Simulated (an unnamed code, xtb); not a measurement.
# C4H3F3O: which of two isomers lies lower

Structure I: `FC1=COC(F)(F)C1`, a singlet. Structure II: `CC(=C=O)C(F)(F)F`, a singlet. Both are isolated molecules in the gas phase, relaxed with B3LYP/def2-SVP; the shapes shown needn't be the lowest conformers.

I (Å):

```json
{"atom": "C", "x (Å)": "-0.5405", "y (Å)": "-2.2437", "z (Å)": "-0.3363"}
{"atom": "C", "x (Å)": "0.3523", "y (Å)": "-1.9894", "z (Å)": "0.6226"}
{"atom": "C", "x (Å)": "1.6211", "y (Å)": "-2.2760", "z (Å)": "-1.2199"}
{"atom": "C", "x (Å)": "0.1513", "y (Å)": "-2.4624", "z (Å)": "-1.6455"}
{"atom": "F", "x (Å)": "-1.8625", "y (Å)": "-2.3066", "z (Å)": "-0.2071"}
{"atom": "F", "x (Å)": "2.2207", "y (Å)": "-1.2623", "z (Å)": "-1.8770"}
{"atom": "F", "x (Å)": "2.3658", "y (Å)": "-3.3763", "z (Å)": "-1.4508"}
{"atom": "O", "x (Å)": "1.6509", "y (Å)": "-1.9985", "z (Å)": "0.1463"}
{"atom": "H", "x (Å)": "0.2293", "y (Å)": "-1.7830", "z (Å)": "1.6829"}
{"atom": "H", "x (Å)": "-0.0030", "y (Å)": "-3.4716", "z (Å)": "-2.0584"}
{"atom": "H", "x (Å)": "-0.1220", "y (Å)": "-1.7224", "z (Å)": "-2.4138"}
```

II (Å):

```
atom    x (Å)    y (Å)    z (Å)
   C  -0.3059  -2.9194   0.1238
   C   0.8443  -2.3481  -0.6789
   C   2.1132  -2.5579  -0.3578
   C   0.5474  -1.5130  -1.8834
   F  -0.1694  -2.1947  -2.7984
   F   1.6734  -1.0854  -2.4836
   F  -0.1852  -0.4266  -1.5688
   O   3.2157  -2.7584  -0.0525
   H   0.0549  -3.5085   0.9780
   H  -0.9261  -3.5753  -0.5080
   H  -0.9434  -2.1084   0.5110
```

Runs give these differences E(II) − E(I): GFN2-xTB +55.0 kJ/mol; HF/STO-3G +124.1 kJ/mol (at GFN2-xTB geometries); r2SCAN-D4/def2-SVP −36.4 kJ/mol (at GFN2-xTB geometries).

Question: Estimate E(II) − E(I) at the level CCSD(T)/def2-SVP + ΔMP2/def2-TZVPP.

Answer: Calculated at CCSD(T)/def2-SVP + ΔMP2/def2-TZVPP: E(II) − E(I) = −26.7 kJ/mol, so structure II lies lower.

Level by level:

```json
{"level": "GFN2-xTB", "geometry": "GFN2-xTB", "E(II) − E(I) (kJ/mol)": "+55.0", "departure from the last row (kJ/mol)": "+81.7", "job, with rough time for the two": "optimisation"}
{"level": "HF/STO-3G", "geometry": "GFN2-xTB", "E(II) − E(I) (kJ/mol)": "+124.1", "departure from the last row (kJ/mol)": "+150.8", "job, with rough time for the two": "single point, 0.98 s"}
{"level": "r2SCAN-D4/def2-SVP", "geometry": "GFN2-xTB", "E(II) − E(I) (kJ/mol)": "−36.4", "departure from the last row (kJ/mol)": "−9.7", "job, with rough time for the two": "single point, 5.9 s"}
{"level": "B3LYP/def2-SVP", "geometry": "B3LYP/def2-SVP", "E(II) − E(I) (kJ/mol)": "−38.3", "departure from the last row (kJ/mol)": "−11.6", "job, with rough time for the two": "optimisation, 60 s"}
{"level": "HF/def2-SVP", "geometry": "B3LYP/def2-SVP", "E(II) − E(I) (kJ/mol)": "−40.1", "departure from the last row (kJ/mol)": "−13.4", "job, with rough time for the two": "part of the CCSD(T) run"}
{"level": "MP2/def2-SVP", "geometry": "B3LYP/def2-SVP", "E(II) − E(I) (kJ/mol)": "−62.0", "departure from the last row (kJ/mol)": "−35.2", "job, with rough time for the two": "part of the CCSD(T) run"}
{"level": "CCSD(T)/def2-SVP", "geometry": "B3LYP/def2-SVP", "E(II) − E(I) (kJ/mol)": "−48.1", "departure from the last row (kJ/mol)": "−21.4", "job, with rough time for the two": "single point"}
{"level": "CCSD(T)/def2-SVP + ΔMP2/def2-TZVPP", "geometry": "B3LYP/def2-SVP", "E(II) − E(I) (kJ/mol)": "−26.7", "departure from the last row (kJ/mol)": "", "job, with rough time for the two": "single point, 1.7 min"}
```

As drawn, II has 1 C=O in place of 2 C–O. Structure I has a 5-membered ring, II no ring.

GFN2-xTB, HF/STO-3G put the two in the other order. The largest departure from CCSD(T)/def2-SVP + ΔMP2/def2-TZVPP is that of HF/STO-3G, 150.8 kJ/mol. The last row adds to CCSD(T) the change of the MP2 difference between the two basis sets, here +21.4 kJ/mol, a large step that makes the value less sure.

With thermal terms from frequencies at re-optimised GFN2-xTB minima (ideal gas, soft modes damped towards free rotors, one conformer each, 298.15 K, 1 atm): on the last row, ΔE + ΔZPE = −31.6, ΔH = −27.0, ΔG = −37.5 kJ/mol.

The correlated steps freeze 8 core orbitals. Programs: unnamed code, xtb 6.7.1; the last row on 2 threads of Intel(R) Xeon(R) Processor @ 2.70GHz on a shared host.
